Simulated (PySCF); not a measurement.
# Spinor energies of Hs⁹⁶⁺ (hassium, charge +96)

Start: [Ne] 3s2. Calculated with PySCF 2.14 in an uncontracted even-tempered set (16 s from 17 bohr⁻², ratio 2.6; 15 p from 22 bohr⁻², ratio 2.6; 6 d from 22 bohr⁻², ratio 2.8; 4 f from 290 bohr⁻², ratio 2.8): generalised Hartree-Fock with the X2C-1e Hamiltonian and a Gaussian nucleus; spin-orbit coupling (SO) screened by Boettger's factors.

| spinor shell | electrons | ε, screened SO (eV) | weight of nominal j (screened SO) | rms radius, screened SO (bohr) |
| --- | --- | --- | --- | --- |
| 1s1/2 | 2 | -185096.1 | 1.000 | 0.0116 |
| 2s1/2 | 2 | -45350.9 | 1.000 | 0.0469 |
| 2p1/2 | 2 | -44425.8 | 1.000 | 0.0385 |
| 2p3/2 | 4 | -35409.9 | 1.000 | 0.0499 |
| 3s1/2 | 2 | -18233.4 | 1.000 | 0.115 |

```csv
quantity,screened SO
E (hartree),-28157.00218
M_J,0
⟨J²⟩,0.000
⟨L²⟩,0.224
⟨S²⟩,0.224
```

Breit and QED terms are absent; they matter most for the inner s and p1/2 levels.

Densities and radii are taken from the X2C orbitals without a picture-change correction, which distorts them close to the nucleus.
